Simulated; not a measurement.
`Cc1cc(-c2sc(-c3sc(N(C)C)cc3C)cc2C)sc1C#N` with charge -1, relaxed as a doublet with UKS r2SCAN-D4/def2-SVP, starting from the r2SCAN-D4/def2-SVP geometry of the neutral singlet. Force threshold 0.03 eV/Å.

Single mean-field runs in def2-SVP are fitted with def2-universal-jkfit. The highest occupied level of the relaxed charge -1 doublet lies above zero (up to 0.59 eV). By energy differences its removal costs 0.94 eV (each at its own geometry, to the charge 0 singlet, at PBE0-D4/def2-TZVP). The relaxation made no stability test and no search for a lower SCF solution.

Start:

| atom | x (Å) | y (Å) | z (Å) |
| --- | --- | --- | --- |
| C1 | 0.624 | -0.070 | 6.686 |
| C2 | 0.223 | -0.900 | 5.507 |
| C3 | 0.212 | -0.445 | 4.170 |
| C4 | -0.197 | -1.396 | 3.234 |
| C5 | -0.300 | -1.230 | 1.811 |
| S6 | 0.160 | 0.312 | 1.117 |
| C7 | -0.208 | -0.216 | -0.507 |
| C8 | -0.033 | 0.623 | -1.656 |
| S9 | -0.347 | -0.075 | -3.243 |
| C10 | 0.044 | 1.425 | -4.048 |
| N11 | -0.053 | 1.530 | -5.408 |
| C12 | 0.456 | 2.738 | -6.023 |
| C13 | -0.176 | 0.332 | -6.209 |
| C14 | 0.418 | 2.397 | -3.126 |
| C15 | 0.368 | 1.955 | -1.779 |
| C16 | 0.724 | 2.844 | -0.627 |
| C17 | -0.662 | -1.534 | -0.475 |
| C18 | -0.717 | -2.116 | 0.810 |
| C19 | -1.179 | -3.521 | 1.047 |
| S20 | -0.576 | -2.902 | 4.035 |
| C21 | -0.186 | -2.231 | 5.598 |
| C22 | -0.298 | -3.014 | 6.763 |
| N23 | -0.388 | -3.658 | 7.736 |
| H24 | 1.672 | 0.259 | 6.595 |
| H25 | 0.003 | 0.837 | 6.757 |
| H26 | 0.522 | -0.632 | 7.625 |
| H27 | 0.499 | 0.570 | 3.884 |
| H28 | 1.556 | 2.837 | -5.925 |
| H29 | -0.009 | 3.625 | -5.564 |
| H30 | 0.196 | 2.735 | -7.090 |
| H31 | -0.429 | 0.609 | -7.242 |
| H32 | 0.751 | -0.276 | -6.221 |
| H33 | -0.993 | -0.299 | -5.822 |
| H34 | 0.725 | 3.405 | -3.405 |
| H35 | 1.595 | 2.461 | -0.069 |
| H36 | 0.968 | 3.856 | -0.981 |
| H37 | -0.105 | 2.929 | 0.096 |
| H38 | -0.956 | -2.072 | -1.379 |
| H39 | -0.387 | -4.141 | 1.500 |
| H40 | -1.476 | -3.994 | 0.100 |
| H41 | -2.045 | -3.558 | 1.729 |

| step | energy (eV) | largest force component (eV/Å) | SCF passes |
| --- | --- | --- | --- |
| 1 | -54405.5605 | 1.532 | 32 |
| 2 | -54405.6485 | 0.785 | 27 |
| 3 | -54405.6846 | 0.111 | 28 |
| 4 | -54405.6900 | 0.111 | 27 |
| 5 | -54405.6937 | 0.203 | 26 |
| 6 | -54405.6994 | 0.064 | 29 |
| 7 | -54405.7018 | 0.034 | 27 |
| 8 | -54405.7040 | 0.112 | 26 |
| 9 | -54405.7055 | 0.064 | 29 |
| 10 | -54405.7072 | 0.034 | 27 |
| 11 | -54405.7082 | 0.056 | 26 |
| 12 | -54405.7088 | 0.068 | 28 |
| 13 | -54405.7095 | 0.057 | 28 |
| 14 | -54405.7102 | 0.018 | 28 |
| 15 | -54405.7105 | 0.026 | 27 |
| 16 | -54405.7108 | 0.051 | 28 |
| 17 | -54405.7111 | 0.043 | 31 |
| 18 | -54405.7117 | 0.025 | 30 |
| 19 | -54405.7118 | 0.136 | 27 |
| 20 | -54405.7128 | 0.056 | 31 |
| 21 | -54405.7141 | 0.007 | 28 |

Force components are those of the run's own axes.

End:

```csv
atom,x (Å),y (Å),z (Å)
C1,0.765,-0.101,6.673
C2,0.268,-0.913,5.515
C3,0.252,-0.479,4.188
C4,-0.230,-1.422,3.246
C5,-0.352,-1.252,1.850
S6,0.160,0.289,1.133
C7,-0.274,-0.225,-0.504
C8,-0.102,0.594,-1.653
S9,-0.515,-0.092,-3.238
C10,-0.026,1.373,-4.080
N11,-0.205,1.477,-5.464
C12,0.039,2.787,-6.012
C13,0.339,0.399,-6.267
C14,0.406,2.324,-3.175
C15,0.364,1.911,-1.812
C16,0.803,2.797,-0.683
C17,-0.784,-1.535,-0.444
C18,-0.833,-2.113,0.830
C19,-1.350,-3.499,1.080
S20,-0.677,-2.912,4.098
C21,-0.211,-2.232,5.665
C22,-0.342,-2.964,6.846
N23,-0.449,-3.571,7.850
H24,1.865,-0.155,6.759
H25,0.499,0.961,6.558
H26,0.347,-0.465,7.624
H27,0.582,0.517,3.881
H28,1.108,3.099,-5.950
H29,-0.561,3.535,-5.471
H30,-0.257,2.801,-7.074
H31,-0.058,0.463,-7.294
H32,1.452,0.417,-6.319
H33,0.041,-0.572,-5.845
H34,0.758,3.315,-3.473
H35,1.672,2.385,-0.140
H36,1.089,3.790,-1.066
H37,0.008,2.942,0.068
H38,-1.122,-2.062,-1.341
H39,-0.585,-4.152,1.535
H40,-1.673,-3.964,0.135
H41,-2.212,-3.501,1.770
```

By distances, no bond broke or formed. The bond that changes most is C10–N11, from 1.37 to 1.40 Å (atoms count from 1).

The force fell under the threshold at step 14, but the optimiser went on and released 0.004 eV more. No frequencies were taken in this run, so the end may be a saddle point.

It took 2.3 min on 2 threads of AMD EPYC 7R13 on a shared host and a share (18 GiB) of an NVIDIA H100 80GB HBM3.
